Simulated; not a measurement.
Reactions of C₂H₉BSi (`CB[SiH2]C`).

Gas-phase electronic energies from the program, PBE0-D4/def2-TZVP geometries. CCSD(T)/CBS is the MP2 limit (def2-TZVPP, def2-QZVPP) plus CCSD(T) − MP2 in def2-TZVPP, frozen cores. This one scheme is used for every species. Functionals use def2-TZVPP. Elements past krypton have def2 core potentials. For Ge, Hf outer-core shells are correlated without core-valence functions, which leaves a few kJ/mol of doubt a bond. Scalar relativity is left out up to krypton. Each species was taken in one conformer, which may not be the lowest.

| reaction | ωB97X-V (kcal/mol) | HF/CBS(def2) (kcal/mol) | r2SCAN-D4 (kcal/mol) | PBE0-D4 (kcal/mol) |
| --- | --- | --- | --- | --- |
| `CB[SiH2]C` + `O[SiH]([SiH3])S` → `CO[SiH]([SiH3])S` + `CB[SiH3]` | 18.8 | 17.0 | 20.2 | 20.0 |
| `CB[SiH2]C` + `F[SiH]([SiH3])S` → `CBS` + `C[SiH2][SiH](F)[SiH3]` | -11.8 | -10.3 | -12.7 | -13.1 |
| `CB[SiH2]C` + `[CH3][GeH2][CH](F)F` → `C[BH][GeH2][CH3]` + `C[SiH2]C(F)F` | -3.9 | -4.7 | -4.0 | -3.7 |
| `CB[SiH2]C` + `BC(=C)S` → `BC(=C)[SiH2]C` + `CBS` | -36.8 | -38.9 | -36.6 | -36.1 |
| `CB[SiH2]C` + `[NH2][Hf]([F])([F])[F]` → `C[NH][Hf]([F])([F])[F]` + `B[SiH2]C` | 21.3 | 19.4 | 23.0 | 22.5 |
| `CB[SiH2]C` + `OC1NCS1` → `CN1CSC1O` + `B[SiH2]C` | 9.9 | 8.8 | 11.5 | 11.3 |
| `CB[SiH2]C` + `BO` → `CBBO` + `C[SiH3]` | 1.1 | 0.3 | 1.0 | 1.4 |
| `CB[SiH2]C` + `NCF` → `C[SiH2]NCF` + `BC` | -15.5 | -18.9 | -14.6 | -13.0 |
| `CB[SiH2]C` + ethanol → `CCO[SiH2]C` + `BC` | -27.4 | -33.1 | -26.8 | -24.3 |

Q: Give the CCSD(T)/CBS values in the same order. (Best estimate.)

A: Computed: 20.5, -11.7, -4.7, -37.7, 21.7, 10.2, 1.7, -15.9, -27.7 kcal/mol.

Largest T1 diagnostic: 0.016, for `[NH2][Hf]([F])([F])[F]`.

Wall times of runs on species here (5 to 15 atoms): PBE0-D4/def2-TZVPP single point (25 runs), 0.65 to 14 s each on 2 to 4 threads, plus one NVIDIA H100 GPU for 3 of the runs; PBE0-D4/def2-TZVP vibrational analysis (17 runs), 13 s to 10 min each on 2 to 4 threads. They ran on various AMD EPYC, Arm Neoverse and Intel Xeon processors (where recorded). Some hosts and some GPUs were shared, and the program was a development build.
